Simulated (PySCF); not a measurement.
Species: C5H7OSi (doublet state).
Z-matrix (Å and degrees, GFN2-xTB geometry), rows numbered from 1:
```
Si
O   1  1.6293
C   2  1.3368  1  130.09
C   3  1.3314  2  132.12  1    -3.32
C   4  1.4807  3  112.69  2   179.34
C   5  1.5022  4  101.23  3     0.21
C   6  1.3388  5  109.69  4    -0.08
H   1  1.4547  2   98.61  3  -176.24
H   1  1.4633  2  110.62  3    64.14
H   1  1.4633  2  110.46  3   -56.86
H   5  1.0910  4  112.40  3   119.65
H   5  1.0912  4  112.13  3  -118.93
H   6  1.0747  5  122.90  4  -179.88
H   7  1.0751  3  121.92  2     0.38
```

The hyperfine couplings belong to this conformer and change with its torsions.

The species is `[SiH3]OC1=[C]CC=C1` [radical].

The calculation used UKS B3LYP, pcH-1 on C H O Si, non-relativistic, mean-field spin-orbit, GIAO in PySCF. The structure is a single GFN2-xTB conformer in the gas phase; no vibrational or solvent corrections. The geometry wasn't refined by DFT: couplings that depend on bond lengths, twists or pyramidal angles can differ widely from those at the functional's own minimum. The SCF solution wasn't tested for stability.

Problem. Where do the isotropic ENDOR lines of H13, H14, H11/H12 and H8/H9/H10 fall at 3368.4 mT, to first order?

Solution. ν± = |νn ± a/2|, one line for each electron-spin manifold; νn = |g_N| × 7.62259 MHz/T × B.

```json
{"nuclei": "H13", "isotope": "1H", "g_N": "5.5857", "νn (MHz)": "143.42", "a_iso (MHz)": "16.15", "lower line (MHz)": "135.34", "upper line (MHz)": "151.49"}
{"nuclei": "H14", "isotope": "1H", "g_N": "5.5857", "νn (MHz)": "143.42", "a_iso (MHz)": "14.46", "lower line (MHz)": "136.19", "upper line (MHz)": "150.65"}
{"nuclei": "H11/H12", "isotope": "1H", "g_N": "5.5857", "νn (MHz)": "143.42", "a_iso (MHz)": "8.64", "lower line (MHz)": "139.10", "upper line (MHz)": "147.74"}
{"nuclei": "H8/H9/H10", "isotope": "1H", "g_N": "5.5857", "νn (MHz)": "143.42", "a_iso (MHz)": "1.85", "lower line (MHz)": "142.49", "upper line (MHz)": "144.34"}
```

Problem. Which pairs are centred on the nuclear Larmor frequency, and which on half the coupling?

Solution. Centred on νn, since |a| < 2νn: H13, H14, H11/H12 and H8/H9/H10. No pair has |a| > 2νn.

Nuclei that the bonding pattern makes equivalent are averaged, as if the motion that swaps them (rotation, inversion, ring flip) were fast.

The PySCF run behind this (14 atoms in its input) needed 1.7 min on one thread of Arm Neoverse N1, with a peak memory of 1 GiB. The host was shared with other jobs, which can slow a run.
